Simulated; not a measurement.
Reactions of CH4MgS (`C[S][MgH]`).

Calculated with an electronic-structure code (gas phase, PBE0-D4/def2-TZVP geometries, no zero-point term in ΔE). CBS: MP2 limit from def2 TZ/QZ plus the TZ coupled-cluster correction, frozen cores. This one scheme is used for every species, atoms too. DFT in def2-TZVPP. No spin–orbit coupling; open shells (•) take unrestricted orbitals. Spin–orbit coupling would lower the free atoms: a little for Cl. def2 core potentials past Kr. For Br, Ge, Mg, Sn outer-core shells are correlated without core-valence functions, so the limit isn't a true one: a few kJ/mol of doubt a bond, and 10 to 20 or more in all where bonds break to atoms. Scalar relativity is left out up to krypton. Each species was taken in one conformer, which may not be the lowest.

```tsv
reaction	HF/CBS(def2) (kJ/mol)	ωB97X-V (kJ/mol)
`C[S][MgH]` + `[NH2][Sn][F]` → `[F][MgH]` + `C[S][Sn][NH2]`	-38	-45
`C[S][MgH]` + `FC[SiH2][SiH3]` → `C[SiH]([SiH3])CF` + `[MgH][SH]`	-71	-75
`C[S][MgH]` + H₂ → `[MgH2]` + CH₃SH	79	89
`C[S][MgH]` + `[CH3][Ge]([F])([F])[Br]` → `[MgH][Br]` + `C[S][Ge]([CH3])([F])[F]`	-71	-69
`C[S][MgH]` + H₂S → `[MgH][SH]` + CH₃SH	-24	-21
`C[S][MgH]` + Cl• → `C[S][Mg]`• + HCl	-111	-139
```

(1) Give the CCSD(T)/CBS values in the same order. (Estimate.)

Largest T1 diagnostic: 0.017, for `[NH2][Sn][F]`.

## Answers

(1) The calculation gave: -56, -76, 99, -68, -19, -139 kJ/mol.

Wall-clock times of runs on species here: PBE0-D4/def2-TZVP vibrational analysis (14 runs), 0.15 s to 4.7 min each. They ran on 2 to 4 threads of various AMD EPYC, Arm Neoverse and Intel Xeon processors (where recorded), plus one NVIDIA H100 GPU for one of the runs. Some shared hosts and GPUs; development build.
